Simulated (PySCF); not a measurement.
## Static response to an electric field

Compound: methyl ethanesulfonate, C3H8O3S.
Structure used (GFN2-xTB), in Å, numbered top down from 1:
```
atom  x, y, z in Å
C1    -1.774    0.762    0.334
C2    -1.087   -0.581    0.376
S3     0.095   -0.644   -0.994
O4     0.818   -1.880   -0.936
O5    -0.560   -0.279   -2.204
O6     1.102    0.566   -0.638
C7     2.170    0.283    0.241
H8    -1.051    1.557    0.501
H9    -2.211    0.903   -0.651
H10   -2.557    0.830    1.086
H11   -1.771   -1.407    0.210
H12   -0.516   -0.751    1.283
H13    3.029    0.871   -0.084
H14    2.407   -0.782    0.191
H15    1.901    0.560    1.264
```

Level: CAM-B3LYP/def2-SVPD (PySCF), static field, nuclei fixed, core orbitals frozen in the response. The polarisability tensor in these axes (au):

```
x   72.89 -1.11  0.20
y   -1.11 62.24  2.68
z    0.20  2.68 64.11
```

Q: What are the eigenvalues, a third of the trace, and Δα (Δα² = ½Σ(αi − αj)² over the three pairs)?

A: Principal values 60.26, 65.97 and 73.01 au; mean 66.41 au = 9.84 Å³ = 10.95 × 10⁻⁴⁰ C²·m²/J; Δα = 11.06 au (17 % of the mean).

Q: What is the dipole moment, and where does it point?

A: (-0.22, 1.44, 4.49) D, 4.72 D in size, pointing from the negative to the positive side. Measured along this direction, the outermost atoms are O5 at the negative end and H10 at the positive end.

Q: Along which axes do the principal values lie, and how far do the nuclei extend along each?

A: Largest value along (0.99, -0.11, -0.01), where the nuclei span 5.56 Å; middle along (0.07, 0.57, 0.82), 3.49 Å; least along (0.08, 0.82, -0.57), 2.42 Å. The response follows the extents in order.

Q: Give the eigenvalues of the traceless quadrupole moment Θ = ½Σq(3rr − r²1), origin at the centre of nuclear charge.

A: -7.56, -3.63, 11.18 D·Å. The values depend on the origin, since the dipole doesn't vanish. The electronic extent ⟨r²⟩ about the same centre is 841 bohr², a root-mean-square distance of 1.89 Å for the 66 electrons.

Q: What would n − 1 = 2πNα be for an ideal gas of these molecules at 298.15 K and 1 atm, electronic part alone?

A: N = p/kT = 2.4615 × 10¹⁹ cm⁻³, so n − 1 = 2π × N × 9.84 × 10⁻²⁴ cm³ = 1522 × 10⁻⁶ at long wavelengths, for an ideal gas.

Geometry: GFN2-xTB, one conformer, isolated molecule.

The run behind these numbers computed excited states as well. On an Arm Neoverse V1 with one thread, shared host, this took 63 s wall.
